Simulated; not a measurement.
System: BH5S, charge 0, singlet. BH5S (SMILES B.S).
B3LYP-D3(BJ)/def2-TZVP minimum from the program:
```xyz
7

B     -1.2212    -0.6859    -0.0423
H     -1.2348    -1.2061     1.0413
H     -1.9961     0.2243    -0.1696
H     -1.0921    -1.4146    -0.9842
S      0.5157     0.3536     0.0935
H      1.4559    -0.6050    -0.0028
H      0.7226     0.7726    -1.1691
```
Charge 0, spin multiplicity 1.

Wanted: atomisation energy (electronic, to ground-state atoms), in kcal/mol. Open shells are spin-unrestricted; no spin-orbit coupling. CBS(X,Y): correlation extrapolated as X^-3, Hartree-Fock from the larger set (Q,5: extrapolated as (X+1)exp(-9√X)). A bracket is a step between two methods taken in the basis named. Functionals run without relativity, which enters their misses. '+ core + X2C': CCSD(T) terms for core correlation (cc-pwCVTZ, 1s frozen past Ne) and scalar relativity (cc-pVTZ-DK). Where a partner has so few electrons that a lower coupled-cluster level is exact, that level stands in.

CCSD(T)/CBS(cc-pV(Q+d)Z,cc-pV(5+d)Z) + [CCSDT(Q) - CCSD(T)]/cc-pV(T+d)Z + core + X2C gives 480.1 kcal/mol.

How far off this value is PBE/def2-TZVPD, in which direction, and which of these levels come nearer: r2SCAN/def2-TZVPD, B3LYP/def2-TZVPD, CCSD(T)/CBS(cc-pV(Q+d)Z,cc-pV(5+d)Z) + core + X2C?

PBE gives 480.5 kcal/mol, 0.4 kcal/mol above it. Differences of the others: r2SCAN/def2-TZVPD 2.7; B3LYP/def2-TZVPD -1.1; CCSD(T)/CBS(cc-pV(Q+d)Z,cc-pV(5+d)Z) + core + X2C -0.2 kcal/mol. Nearer than PBE: CCSD(T)/CBS(cc-pV(Q+d)Z,cc-pV(5+d)Z) + core + X2C.
